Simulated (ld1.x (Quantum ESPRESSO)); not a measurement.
**Configuration tests for Er (Z = 68) (ultrasoft)**

ld1.x (Quantum ESPRESSO) 7.5 input, shortened:

```
&input
   title='Er', zed=68., rel=1, dft='PBESOL', iswitch=3,
   config='[Xe] 4f12 5d0 6s1 6p0'
 /
 &inputp
   pseudotype=3, tm=.true., lloc=-1, rcloc=1.15,
   nlcc=.true., new_core_ps=.true.,
   which_augfun='PSQ', rmatch_augfun=1.30
 /
8
5S  1  0   2.00   0.00  1.60  2.00  0.0
6S  2  0   1.00   0.00  1.60  2.00  0.0
5P  2  1   6.00   0.00  1.95  2.20  0.0
6P  3  1   0.00   0.00  1.95  2.20  0.0
5D  3  2   0.00   0.00  2.65  3.50  0.0
5D  3  2   0.00   2.80  2.65  3.50  0.0
4F  4  3  12.00   0.00  1.25  1.45  0.0
4F  4  3   0.00   1.25  1.25  1.45  0.0
 &test
   configts(1)='4f12 5s2 5p6 5d0 6s1 6p0'
 /
```

Energies are relative to the spin-unpolarised reference configuration 4f12 5s2 5p6 5d0 6s1 6p0; without spin polarisation the order of configurations can differ from experiment. Not all tests gave a result: test run stopped at test 4 of 7 (negative rho). The frozen-core shift is the all-electron ΔE with the core orbitals held at their reference shape minus the fully relaxed ΔE.

Its overlap operator is not positive definite in a basis up to 400 Ry (lowest eigenvalue p -0.17), so the file is unfit for use: the generalised eigenproblem breaks down once the basis is large enough, and its test numbers describe a broken file.

| valence configuration | charge | ΔE all-electron (eV) | error AE − PS (meV) | frozen-core shift (meV) |
| --- | --- | --- | --- | --- |
| 4f12 5s2 5p6 5d0 6s2 6p0 | 0 | -6.395 | +3.0 | -3.3 |
| 4f12 5s2 5p6 5d0 6s0 6p0 | +2 | 11.838 | -4.6 | +5.6 |
| 4f11 5s2 5p6 5d0 6s0 6p0 | +3 | 38.094 | +200 | +4.9 |

Levels in the configuration 4f12 5s2 5p6 5d0 6s2 6p0:

| level | all-electron (eV) | pseudo (eV) |
| --- | --- | --- |
| 4f | -3.181 | -3.176 |
| 5s | -51.904 | -51.898 |
| 5p | -26.416 | -26.412 |
| 6s | -3.849 | -3.849 |

These tests converged, but a pseudo level misses the all-electron one widely, so the file describes the atom poorly there or has found another state: 4f11 5s2 5p6 5d0 6s0 6p0: empty 5d by 7.5 eV (a node warning on the way). A variational frozen-core shift is positive and of second order in the change. This column holds negative values, so the frozen-core run of ld1.x carries numerical noise or an error of first order here, and the column gives no more than the rough size of the effect.

Note: ghost state, extra bound levels that the all-electron valence spectrum of the same l lacks: s at -107.8 eV (p not tested). A true bound ghost makes a file unfit for plane-wave use.

Time and hardware: the run behind this took 4.5 s on one thread (processor not recorded).
